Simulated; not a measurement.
`[CH3][Ga]([F])[SH]` + HCl → `[F][Ga]([SH])[Cl]` + CH₄ at 700 K and 1 bar (ligand exchange at a Ga–C bond).

Calculated with an electronic-structure code (gas phase, PBE0-D4/def2-TZVP geometries, no zero-point term in ΔE). CBS: MP2 limit from def2 TZ/QZ plus the TZ coupled-cluster correction, frozen cores. This one scheme is used for every species. For Ga outer-core shells are correlated without core-valence functions, which leaves a few kJ/mol of doubt a bond. Scalar relativity is left out up to krypton. Each species was taken in one conformer, which may not be the lowest.

```json
{"species": "`[CH3][Ga]([F])[SH]`", "CCSD(T)/CBS energy (Eh)": "-2462.06172", "H − E (kJ/mol)": "193.2", "S (J/(mol·K))": "459.2"}
{"species": "HCl", "CCSD(T)/CBS energy (Eh)": "-460.38127", "H − E (kJ/mol)": "38.4", "S (J/(mol·K))": "211.8"}
{"species": "`[F][Ga]([SH])[Cl]`", "CCSD(T)/CBS energy (Eh)": "-2882.02312", "H − E (kJ/mol)": "89.2", "S (J/(mol·K))": "416.7"}
{"species": "CH₄", "CCSD(T)/CBS energy (Eh)": "-40.46206", "H − E (kJ/mol)": "145.9", "S (J/(mol·K))": "224.0"}
```

H − E and S are ideal-gas, rigid-rotor, harmonic terms from PBE0-D4/def2-TZVP, for one conformer and one mirror image of each species. 1 Eh = 2625.50 kJ/mol, R = 8.31446 J/(mol·K).

By hand: ΔE, ΔH, ΔS and ΔG.

ΔE = (-2882.02312) + (-40.46206) − (-2462.06172) − (-460.38127) = -0.04219 Eh = -110.8 kJ/mol. Δ(H − E) = 89.2 + 145.9 − 193.2 − 38.4 = 3.5, so ΔH = -107.3 kJ/mol. ΔS = 416.7 + 224.0 − 459.2 − 211.8 = -30.3 J/(mol·K). ΔG = -107.3 − 700 × (-30.3)/1000 = -86.1 kJ/mol.

By hand: the equilibrium constant, and the temperature at which ΔG would vanish if ΔH and ΔS stayed fixed.

log₁₀ K = −ΔG/(RT ln 10) = 6.4. ΔG = 0 at ΔH/ΔS = 3541 K, far beyond where these terms or the molecules hold.

ΔH outweighs TΔS. A doubt of 5 kJ/mol in ΔE shifts log₁₀ K by 0.4 here. Other conformers and mirror images would add mixing entropy, several J/(mol·K) or more a flexible species. Modes under 60 cm⁻¹, often nearly free rotors, make the harmonic entropy too high. These are equilibria of isolated gas molecules and say nothing of rates. Largest T1 diagnostic: 0.013 (customary marks: 0.02 for closed shells, 0.045 for open ones).

Wall-clock times of runs on species here (2 to 8 atoms): PBE0-D4/def2-TZVP relaxation (4 runs), 0.65 to 90 s each; PBE0-D4/def2-TZVP vibrational analysis (4 runs), 1.5 s to 2.7 min each. They ran on 2 to 4 threads of Arm Neoverse V1 (where recorded). Some hosts were shared with other jobs. The program was a development build.
